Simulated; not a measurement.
All-electron atom: Kr in [Kr] (the NIST ground configuration). All-electron calculation, scalar-relativistic Kohn-Sham, PBE, spin-unpolarised, spherical densities, point nucleus. Program: a radial shooting solver on a logarithmic mesh with Libxc functionals.

Normalised radial functions P(r) = r R(r), r in bohr:

```
   r/bohr * 2s, o 2p, + 3d (the largest magnitude, 2.46, reaches the edge; | marks zero, & curves that meet)
 0.004651                             &     *
 0.005329                             &      *
 0.006105                             +o      *
 0.006994                             +o       *
 0.008013                             +o       *
 0.009107                             +o        *
  0.01043                             +o         *
  0.01195                             + o         *
   0.0137                             + o         *
  0.01569                             +  o         *
  0.01783                             +  o         *
  0.02043                             +   o        *
  0.02341                             +    o       *
  0.02682                             +      o     *
  0.03073                             +       o   *
  0.03492                             +         &
  0.04001                             +       *   o
  0.04584                             |+   *        o
  0.05251                             |+*             o
  0.06016                          *  |+                o
  0.06838                      *      |+                  o
  0.07834                 *           | +                    o
  0.08975             *               | +                      o
   0.1028        *                    |  +                      o
   0.1178     *                       |   +                      o
    0.135   *                         |    +                     o
   0.1534  *                          |     +                   o
   0.1758   *                         |       +               o
   0.2014     *                       |        +           o
   0.2307        *                    |          +     o
   0.2643            *                |           + o
   0.3004                *            |         o  +
   0.3442                    *        |      o      +
   0.3943                        *    |    o         +
   0.4517                          *  |  o           +
   0.5175                           * |o            +
   0.5882                            *|o           +
   0.6739                             &          +
   0.7721                             &         +
   0.8846                             &       +
    1.013                             &     +
    1.152                             &   +
     1.32                             &  +
    1.512                             & +
    1.732                             &+
    1.984                             &+
    2.274                             &
    2.584                             &
     2.96                             &
    3.392                             &
    3.886                             &
    4.452                             &
     5.06                             &
    5.797                             &
    6.641                             &
```

2s: eigenvalue -1864.5 eV, 1 radial node at r = 0.0554 bohr, <r> = 0.184 bohr, 90 % of the charge inside 0.284 bohr. 2p: eigenvalue -1648.5 eV, 0 radial nodes, <r> = 0.160 bohr, 90 % of the charge inside 0.261 bohr. 3d: eigenvalue -81.401 eV, 0 radial nodes, <r> = 0.556 bohr, 90 % of the charge inside 0.910 bohr.

Cost: the calculation behind this needed 0.07 s (wall time) on one thread (processor not recorded).
